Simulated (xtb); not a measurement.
xtb input (GFN2-xTB):

```bash
xtb mol.xyz --gfn 2 --ohess tight --chrg -1 --uhf 0
```
mol.xyz:
```
2

F      0.03766769    -0.08787680    -0.85895330
S     -0.03496789     0.03176981     0.83053674
```

Output:

```
-----------------------------------------------------------
     |                   =====================                   |
     |                           x T B                           |
     |                   =====================                   |
     |                         S. Grimme                         |
     |          Mulliken Center for Theoretical Chemistry        |
     |                    University of Bonn                     |
      -----------------------------------------------------------

   xtb is free software: you can redistribute it and/or modify it under
   the terms of the GNU Lesser General Public License as published by
   the Free Software Foundation, either version 3 of the License, or
   (at your option) any later version.

   xtb is distributed in the hope that it will be useful,
   but WITHOUT ANY WARRANTY; without even the implied warranty of
   MERCHANTABILITY or FITNESS FOR A PARTICULAR PURPOSE.  See the
   GNU Lesser General Public License for more details.

   Cite this work as:
   * C. Bannwarth, E. Caldeweyher, S. Ehlert, A. Hansen, P. Pracht,
     J. Seibert, S. Spicher, S. Grimme, WIREs Comput. Mol. Sci., 2020, 11,
     e01493. DOI: 10.1002/wcms.1493

   for GFN2-xTB:
   * C. Bannwarth, S. Ehlert and S. Grimme., J. Chem. Theory Comput., 2019,
     15, 1652-1671. DOI: 10.1021/acs.jctc.8b01176
   for GFN1-xTB:
   * S. Grimme, C. Bannwarth, P. Shushkov, J. Chem. Theory Comput., 2017,
     13, 1989-2009. DOI: 10.1021/acs.jctc.7b00118
   for GFN0-xTB:
   * P. Pracht, E. Caldeweyher, S. Ehlert, S. Grimme, ChemRxiv, 2019, preprint.
     DOI: 10.26434/chemrxiv.8326202.v1
   for GFN-FF:
   * S. Spicher and S. Grimme, Angew. Chem. Int. Ed., 2020, 59, 15665-15673.
     DOI: 10.1002/anie.202004239

   for ALPB and GBSA implicit solvation:
   * S. Ehlert, M. Stahn, S. Spicher, S. Grimme, J. Chem. Theory Comput.,
     2021, 17, 4250-4261. DOI: 10.1021/acs.jctc.1c00471

   for ddCOSMO and CPCM-X implicit solvation:
   * M. Stahn, S. Ehlert, S. Grimme, J. Phys. Chem. A,
     2023, XX, XXXX-XXXX. DOI: 10.1021/acs.jpca.3c04382

   for DFT-D4:
   * E. Caldeweyher, C. Bannwarth and S. Grimme, J. Chem. Phys., 2017,
     147, 034112. DOI: 10.1063/1.4993215
   * E. Caldeweyher, S. Ehlert, A. Hansen, H. Neugebauer, S. Spicher,
     C. Bannwarth and S. Grimme, J. Chem. Phys., 2019, 150, 154122.
     DOI: 10.1063/1.5090222
   * E. Caldeweyher, J.-M. Mewes, S. Ehlert and S. Grimme, Phys. Chem. Chem. Phys.
     2020, 22, 8499-8512. DOI: 10.1039/D0CP00502A

   for sTDA-xTB:
   * S. Grimme and C. Bannwarth, J. Chem. Phys., 2016, 145, 054103.
     DOI: 10.1063/1.4959605

   in the mass-spec context:
   * V. Asgeirsson, C. Bauer and S. Grimme, Chem. Sci., 2017, 8, 4879.
[...]
largest (>0.10) Wiberg bond orders for each atom

 ---------------------------------------------------------------------------
     #   Z sym  total        # sym  WBO       # sym  WBO       # sym  WBO
 ---------------------------------------------------------------------------
     1   9 F    1.026 --     2 S    1.026
     2  16 S    1.026 --     1 F    1.026
 ---------------------------------------------------------------------------

Topologies differ in total number of bonds
Writing topology from bond orders to xtbtopo.mol

molecular dipole:
                 x           y           z       tot (Debye)
 q only:        0.025       0.007      -0.623
   full:        0.033      -0.005      -0.795       2.022
molecular quadrupole (traceless):
                xx          xy          yy          xz          yz          zz
 q only:        1.334       0.010       1.324       0.171      -0.235      -2.658
  q+dip:        2.094       0.016       2.079       0.268      -0.384      -4.173
Molecule has the following symmetry elements: (Cinf) (sigma)
It seems to be the Cinfv point group
   full:        1.475       0.011       1.466       0.188      -0.252      -2.941

           -------------------------------------------------
          |                Geometry Summary                 |
           -------------------------------------------------

      molecular mass/u    :       51.0631906
   center of mass at/Å    :       -0.0082151      -0.0122963       0.2082882
  moments of inertia/u·Å² :       -0.1047861E-15   0.3632615E+02   0.3632615E+02
rotational constants/cm⁻¹ :       -0.1608766E+18   0.4640633E+00   0.4640633E+00

           -------------------------------------------------
          |               Frequency Printout                |
           -------------------------------------------------
 vibrational frequencies (cm⁻¹)
eigval :        0.00     0.00     0.00     0.00     0.00   589.14
 reduced masses (amu)
   1: 27.20   2: 27.20   3: 27.20   4: 23.86   5: 23.86   6: 23.86
 IR intensities (km·mol⁻¹)
   1: 19.09   2: 19.09   3: 19.09   4:  1.22   5:  1.22   6: 88.51
 Raman intensities (Ä⁴*amu⁻¹)
   1:  0.00   2:  0.00   3:  0.00   4:  0.00   5:  0.00   6:  0.00
 output can be read by thermo (or use thermo option).
 writing <g98.out> molden fake output.
 recommended (thermochemical) frequency scaling factor: 1.0
           -------------------------------------------------
          |             Thermodynamic Functions             |
           -------------------------------------------------

cin symmetry found (for desy threshold:  0.10E+00) used in thermo

          ...................................................
          :                      SETUP                      :
          :.................................................:
          :  # frequencies                           1      :
          :  # imaginary freq.                       0      :
          :  linear?                              true      :
          :  only rotor calc.                    false      :
          :  symmetry                              cin      :
          :  rotational number                       1      :
          :  scaling factor                  1.0000000      :
          :  rotor cutoff                   50.0000000 cm⁻¹ :
          :  imag. cutoff                  -20.0000000 cm⁻¹ :
          :.................................................:

    mode    ω/cm⁻¹     T·S(HO)/kcal·mol⁻¹    T·S(FR)/kcal·mol⁻¹   T·S(vib)
   ------------------------------------------------------------------------
   ------------------------------------------------------------------------

   temp. (K)  partition function   enthalpy   heat capacity  entropy
                                   cal/mol     cal/K/mol   cal/K/mol   J/K/mol
 298.15  VIB   1.06                  104.191      1.055      0.469
         ROT   447.                  592.502      1.987     14.113
         INT   474.                  696.693      3.042     14.581
         TR   0.353E+27             1481.254      4.968     37.697
         TOT                        2177.9469     8.0104    52.2788   218.7347

       T/K    H(0)-H(T)+PV         H(T)/Eh          T*S/Eh         G(T)/Eh
   ------------------------------------------------------------------------
    298.15    0.347078E-02    0.481294E-02    0.248394E-01   -0.200264E-01
   ------------------------------------------------------------------------

         :::::::::::::::::::::::::::::::::::::::::::::::::::::
         ::                  THERMODYNAMIC                  ::
         :::::::::::::::::::::::::::::::::::::::::::::::::::::
         :: total free energy          -8.197519639317 Eh   ::
         ::.................................................::
         :: total energy               -8.177493207792 Eh   ::
         :: zero point energy           0.001342157133 Eh   ::
         :: G(RRHO) w/o ZPVE           -0.021368588658 Eh   ::
         :: G(RRHO) contrib.           -0.020026431525 Eh   ::
         :::::::::::::::::::::::::::::::::::::::::::::::::::::

optimized geometry written to: xtbopt.xyz

           -------------------------------------------------
Note: The following floating-point exceptions are signalling: IEEE_DENORMAL
normal termination of xtb
          | TOTAL ENERGY               -8.177493207792 Eh   |
          | TOTAL ENTHALPY             -8.172680271284 Eh   |
          | TOTAL FREE ENERGY          -8.197519639317 Eh   |
          | GRADIENT NORM               0.000005928121 Eh/α |
          | HOMO-LUMO GAP               2.333256880014 eV   |
           -------------------------------------------------

------------------------------------------------------------------------
------------------------------------------------------------------------
 total:
 SCF:
 ANC optimizer:
 analytical hessian:
```
